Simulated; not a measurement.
Results of a calculation; reference values are marked as such.
Species: Ba. Configuration: [Xe] 6s2 (the NIST ground configuration).

Code: a radial shooting solver on a logarithmic mesh with Libxc functionals. Model: scalar-relativistic Kohn-Sham, MS2 meta-GGA, spin-polarised, spherical densities, finite nucleus; meta-GGA in the generalised Kohn-Sham scheme; Fermi nuclear charge, rms radius 4.8378 fm.

Energy parts (eV):
part                      energy
total                 -221366.71
kinetic                233684.08
electron-nucleus      -535609.03
Hartree                 85921.61
exchange-correlation    -5363.36

Orbitals (lengths in bohr, moments of r in powers of bohr; <r^-3> diverges for s and p1/2; r(max) is where P^2 peaks):
[
 {"orbital": "1s", "occ.": "2", "eigenvalue (eV)": "-37293.33", "r(max)": "0.01642", "<r^-3>": "-"},
 {"orbital": "2s", "occ.": "2", "eigenvalue (eV)": "-5902.013", "r(max)": "0.09276", "<r^-3>": "-"},
 {"orbital": "2p", "occ.": "6", "eigenvalue (eV)": "-5287.125", "r(max)": "0.07467", "<r^-3>": "7021"},
 {"orbital": "3s", "occ.": "2", "eigenvalue (eV)": "-1251.324", "r(max)": "0.2657", "<r^-3>": "-"},
 {"orbital": "3p", "occ.": "6", "eigenvalue (eV)": "-1052.984", "r(max)": "0.2603", "<r^-3>": "1381"},
 {"orbital": "3d", "occ.": "10", "eigenvalue (eV)": "-766.6869", "r(max)": "0.2155", "<r^-3>": "189.5"},
 {"orbital": "4s", "occ.": "2", "eigenvalue (eV)": "-247.7659", "r(max)": "0.6255", "<r^-3>": "-"},
 {"orbital": "4p", "occ.": "6", "eigenvalue (eV)": "-183.5576", "r(max)": "0.6538", "<r^-3>": "285.4"},
 {"orbital": "4d", "occ.": "10", "eigenvalue (eV)": "-90.4650", "r(max)": "0.6947", "<r^-3>": "31.78"},
 {"orbital": "5s", "occ.": "2", "eigenvalue (eV)": "-34.4383", "r(max)": "1.482", "<r^-3>": "-"},
 {"orbital": "5p", "occ.": "6", "eigenvalue (eV)": "-19.3644", "r(max)": "1.671", "<r^-3>": "37.31"},
 {"orbital": "6s", "occ.": "2", "eigenvalue (eV)": "-3.3023", "r(max)": "4.310", "<r^-3>": "-"}
]

The highest occupied level is 6s at -3.302 eV. The electron density at the nucleus is 3.343e+05 e/bohr^3 (large components only). Summed over all electrons, <r^2> = 99.04 bohr^2, which gives a Langevin (diamagnetic) susceptibility term of -78.4 x 10^-6 cm^3/mol.

Empty levels of this run are not shown, since the potential may be unsettled where no density lies.

Run time: the run behind this took 1.5 s of wall time on one thread (processor not recorded).
